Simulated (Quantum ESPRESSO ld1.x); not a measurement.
Question: These are the eigenvalues of the occupied orbitals of an atom or ion with whole-number occupations (eV). Calculated with ld1.x of Quantum ESPRESSO 7.5: non-relativistic Kohn-Sham, LDA (Slater exchange, VWN5 correlation), spin-unpolarised, spherical densities, point nucleus.

orbital  eigenvalue
1s       -91361.157
2s       -17308.171
2p       -16782.753
3s        -5721.625
3p        -5473.962
3d        -5014.597
4s        -2610.352
4p        -2498.118
4d        -2296.155

Which element is it, and in what charge state? The configuration may be excited.

Answer: Z = 87, francium, charge +44: Fr44+ in [Kr] 4d7. The list shows which subshells hold electrons but not how many an open one holds; the 1s level, -3357.5 hartree, gives Z - s = 81.9 by -(Z - s)^2/2, which with screening narrows Z to a few neighbours, and the depths of the outer levels then fix element, charge and occupations together.

Run time: the calculation behind this needed 1.3 s (wall time) on one thread (processor not recorded).
